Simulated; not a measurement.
Species: Lr III. Configuration: [Rn] 5f14 7p1 (not the ground configuration).

All-electron calculation, scalar-relativistic Kohn-Sham, LDA (Slater exchange, Perdew-Wang correlation), spin-unpolarised, spherical densities, finite nucleus; Fermi nuclear charge, rms radius 5.95 fm (estimated from 0.836 A^(1/3) + 0.57 fm). Program: a radial shooting solver on a logarithmic mesh with Libxc functionals.

Energy parts (hartree):
part                       energy
total                 -37473.2202
kinetic                46562.5611
electron-nucleus      -97119.9503
Hartree                13648.0614
exchange-correlation    -563.8923

Orbitals (lengths in bohr, moments of r in powers of bohr; r(max) is where P^2 peaks):
| orbital | occ. | eigenvalue (hartree) | r(max) |
|---|---|---|---|
| 1s | 2 | -5646.766 | 0.006499 |
| 2s | 2 | -1105.482 | 0.04018 |
| 2p | 6 | -876.2405 | 0.03567 |
| 3s | 2 | -289.2889 | 0.1148 |
| 3p | 6 | -227.2250 | 0.1206 |
| 3d | 10 | -182.5044 | 0.09920 |
| 4s | 2 | -78.79444 | 0.2544 |
| 4p | 6 | -58.62092 | 0.2779 |
| 4d | 10 | -41.58852 | 0.2803 |
| 4f | 14 | -24.68636 | 0.2383 |
| 5s | 2 | -18.97028 | 0.5139 |
| 5p | 6 | -12.41393 | 0.5786 |
| 5d | 10 | -6.48755 | 0.6429 |
| 5f | 14 | -1.11604 | 0.7631 |
| 6s | 2 | -3.28757 | 1.070 |
| 6p | 6 | -1.77745 | 1.313 |
| 7p | 1 | -0.46866 | 3.543 |

The highest occupied level is 7p at -12.753 eV. The electron density at the nucleus is 1.773e+07 e/bohr^3 (large components only). Summed over all electrons, <r^2> = 63.71 bohr^2, which gives a Langevin (diamagnetic) susceptibility term of -50.5 x 10^-6 cm^3/mol. The density falls to 0.001 e/bohr^3 at r = 4.53 bohr.

Time and hardware: the calculation behind this took 0.2 s (wall time) on one thread (processor not recorded).
